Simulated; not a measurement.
A set of 12 reactions (isomerisation), with CCSD(T)/CBS values in kJ/mol:

```json
{"reaction": "`C=C=C(C)O` → `C=COC=C`", "ΔE": "-6.0"}
{"reaction": "`C=C(N)CO` → `C=NC(C)O`", "ΔE": "6.9"}
{"reaction": "`BC[SiH2]SC` → `BC(C)[SiH2]S`", "ΔE": "2.1"}
{"reaction": "`C1=C[SiH2]C=C1` → `C=CC1=C[SiH2]1`", "ΔE": "144.6"}
{"reaction": "`C=C=C(C)O` → `CC1(O)C=C1`", "ΔE": "72.8"}
{"reaction": "`[CH3][AlH][O][GaH2]` → `[OH][AlH][CH2][GaH2]`", "ΔE": "49.5"}
{"reaction": "`CC(C)=CO` → `C=C(C)CO`", "ΔE": "16.0"}
{"reaction": "`C=N[SiH2][SeH]` → `N=C([SiH3])[SeH]`", "ΔE": "137.0"}
{"reaction": "`[SiH3]CC1=CB1` → `B[SiH]1CC1=C`", "ΔE": "124.3"}
{"reaction": "`Cc1ccc(C(=O)O)cc1` → `COC(=O)c1ccccc1`", "ΔE": "53.3"}
{"reaction": "`CC(C)=CO` → `C1CCOC1`", "ΔE": "-8.2"}
{"reaction": "`C=C(N)CO` → `NCCC=O`", "ΔE": "-15.7"}
```

Program: an electronic-structure code. Geometries: PBE0-D4/def2-TZVP. ΔE: electronic, gas phase. CCSD(T)/CBS is the MP2 limit (def2-TZVPP, def2-QZVPP) plus CCSD(T) − MP2 in def2-TZVPP, frozen cores. DFT in def2-TZVPP. B3LYP here is the variant with VWN-RPA as its local correlation; programs differ in this. For Ga, Se outer-core shells are correlated without core-valence functions, which leaves a few kJ/mol of doubt a bond. Scalar relativity is left out up to krypton. One conformer a species, not always the lowest. Close contacts that the SMILES don't draw, and that count in the energies: S···B 2.10 Å in `BC[SiH2]SC`; Ga···O 2.25 Å in `[OH][AlH][CH2][GaH2]`.

Question: Give the mean, mean absolute and largest difference (level minus CCSD(T)/CBS, kJ/mol) for: PBE-D4, r2SCAN-D4, B3LYP-D4, B2PLYP, PBE, r2SCAN, PBE0, B3LYP, HF/def2-TZVPP, SCS-MP2/def2-TZVPP, CCSD(T)/def2-TZVPP, HF/def2-QZVPP, HF/CBS(def2), CCSD/CBS(def2). (An estimate is asked.)

Answer: Computed: 
| level | mean | mean absolute | largest |
| --- | --- | --- | --- |
| PBE-D4 | 0.9 | 8.8 | -19.1 |
| r2SCAN-D4 | 2.1 | 5.7 | -8.9 |
| B3LYP-D4 | 2.6 | 6.4 | 19.7 |
| B2PLYP | 1.6 | 4.9 | 14.9 |
| PBE | 0.7 | 8.9 | -19.2 |
| r2SCAN | 2.0 | 5.7 | -9.3 |
| PBE0 | 1.4 | 4.6 | 9.6 |
| B3LYP | 2.4 | 8.0 | 21.9 |
| HF/def2-TZVPP | 1.1 | 16.5 | -41.1 |
| SCS-MP2/def2-TZVPP | -0.9 | 4.5 | 11.1 |
| CCSD(T)/def2-TZVPP | -1.6 | 2.6 | -5.1 |
| HF/def2-QZVPP | 1.3 | 16.8 | -41.3 |
| HF/CBS(def2) | 1.3 | 16.9 | -41.4 |
| CCSD/CBS(def2) | 0.2 | 2.4 | 6.9 |

The largest T1 diagnostic in the set is 0.016, for `B[SiH]1CC1=C` (customary mark 0.02).

CCSD(T)/CBS is a level of theory with its own doubt, and the functionals carry their triple-zeta basis error, so these figures describe this set and don't rank the functionals.

Wall-clock times of runs on species here (9 to 18 atoms): PBE-D4/def2-TZVPP single point (21 runs), 1 to 3.8 s each on 2 to 4 threads, plus one NVIDIA H100 GPU for 2 of the runs; r2SCAN-D4/def2-TZVPP single point (21 runs), 1.8 to 6 s each on 2 to 4 threads, plus one NVIDIA H100 GPU for 2 of the runs; PBE0-D4/def2-TZVP relaxation (21 runs), 12 s to 3.5 min each on 2 to 4 threads, plus one NVIDIA H100 GPU for 2 of the runs; PBE0-D4/def2-TZVP vibrational analysis (15 runs), 54 s to 3.3 min each on 4 threads. They ran on various AMD EPYC, Arm Neoverse and Intel Xeon processors (where recorded). Some hosts and some GPUs were shared with other jobs. The program was a development build.
